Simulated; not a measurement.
Neutral hassium, 108 electrons, occupied as [Rn] 5f14 6d6 7s1 7p1 (not the ground configuration). All-electron calculation, scalar-relativistic Kohn-Sham, LDA (Slater exchange, Perdew-Wang correlation), spin-unpolarised, spherical densities, finite nucleus; Fermi nuclear charge, rms radius 5.97 fm (estimated from 0.836 A^(1/3) + 0.57 fm). Program: a radial shooting solver on a logarithmic mesh with Libxc functionals.

Normalised radial functions P(r) = r R(r), r in bohr:

```
   r/bohr * 6p, o 5f, + 6d (the largest magnitude, 1.24, reaches the edge; | marks zero, & curves that meet)
 0.002045                             &
 0.002419                             &
 0.002862                             &*
 0.003359                             &*
 0.003973                             &*
 0.004662                             &*
 0.005515                             &*
 0.006524                             & *
 0.007656                             & *
 0.009057                             & *
  0.01063                             &  *
  0.01257                             &  *
  0.01487                             &   *
  0.01745                             o+  *
  0.02065                             o+   *
  0.02423                             o+   *
  0.02866                             o + *
   0.0339                             |o+*
  0.03979                             |o*+
  0.04707                             * o+
  0.05523                           * | o +
  0.06534                         *   |   &
  0.07729                       *     |   +o
   0.0907                       *     |  +   o
   0.1073                        *    | +       o
   0.1269                           * +           o
   0.1489                           + |  *          o
   0.1762                         +   |      *       o
   0.2068                        +    |        *    o
   0.2446                        +    |      *   o
   0.2893                           + | *  o
   0.3395                        * o  |+
   0.4016                 o*          |    +
   0.4713          o      *           |       +
   0.5575    o               *        |       +
   0.6595  o                          *    +
    0.774   o                         +         *
   0.9156       o               +     |                 *
    1.074            o     +          |                      *
    1.271              +  o           |                     *
    1.503            +        o       |                  *
    1.764            +           o    |             *
    2.087              +           o  |        *
    2.449                 +          o|    *
    2.897                    +       o| *
    3.427                      +      o*
    4.022                         +   &
    4.758                          +  &
    5.583                            +&
    6.605                            +&
    7.813                             &
    9.169                             &
    10.85                             &
    12.73                             &
    15.06                             &
```

6p: eigenvalue -49.624 eV, 4 radial nodes at r = 0.0478, 0.135, 0.304, 0.658 bohr, <r> = 1.29 bohr, 90 % of the charge inside 1.85 bohr. 5f: eigenvalue -45.262 eV, 1 radial node at r = 0.321 bohr, <r> = 0.802 bohr, 90 % of the charge inside 1.23 bohr. 6d: eigenvalue -7.300 eV, 3 radial nodes at r = 0.124, 0.320, 0.767 bohr, <r> = 2.03 bohr, 90 % of the charge inside 3.14 bohr.

Time and hardware: the calculation behind this took 0.16 s of wall time on one thread (processor not recorded).
